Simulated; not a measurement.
Species: C2H3BF, SMILES `C=C[B-]F` (charge -1, multiplicity 3).

Task: Give a relaxed geometry from the program with B3LYP-D3(BJ)/def2-TZVPD.

Result: This is not unique; one that fits is the end point of this relaxation (other conformers can exist; outside a Z-matrix the atoms follow the SMILES, hydrogens last).
Bonds (Å): C1–C2 1.397, C1–H5 1.085, C1–H6 1.085, C2–B3 1.482, C2–H7 1.100, B3–F4 1.383. Angles (°): C2–C1–H5 121.9, C2–C1–H6 121.5, H5–C1–H6 116.6, C1–C2–B3 131.0, C1–C2–H7 115.0, B3–C2–H7 114.0, C2–B3–F4 125.8.
